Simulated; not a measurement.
All-electron atom: neutral copernicium in [Hg] 5f14 6p5 6d10 7s2 7p1 (a chosen configuration; the ground configuration is not known). Calculated with a radial shooting solver on a logarithmic mesh with Libxc functionals: Dirac Kohn-Sham, PBE, spin-unpolarised, spherical densities, point nucleus; open shells fill j = l - 1/2 first.

Spin-orbit splittings of the eigenvalues, e(l+1/2) - e(l-1/2), with zeta = 2 splitting/(2l+1) and mean radii in bohr:

shell,occ.,splitting (eV),zeta (eV),<r> j=l-1/2,<r> j=l+1/2
2p,6,10910,7272,0.03114,0.04462
3p,6,2638,1759,0.09848,0.1225
3d,10,447.3,178.9,0.1044,0.1109
4p,6,751.2,500.8,0.2243,0.2682
4d,10,120.4,48.14,0.2595,0.2711
4f,14,35.38,10.11,0.2504,0.2558
5p,6,214.6,143.1,0.4606,0.5468
5d,10,30.13,12.05,0.5784,0.6040
5f,14,6.328,1.808,0.7018,0.7186
6p,5,44.78,29.86,0.9891,1.222
6d,10,3.454,1.381,1.609,1.743
7p,1,2.691,1.794,3.100,4.833

The run behind this took 0.27 s of wall time on one thread (processor not recorded).
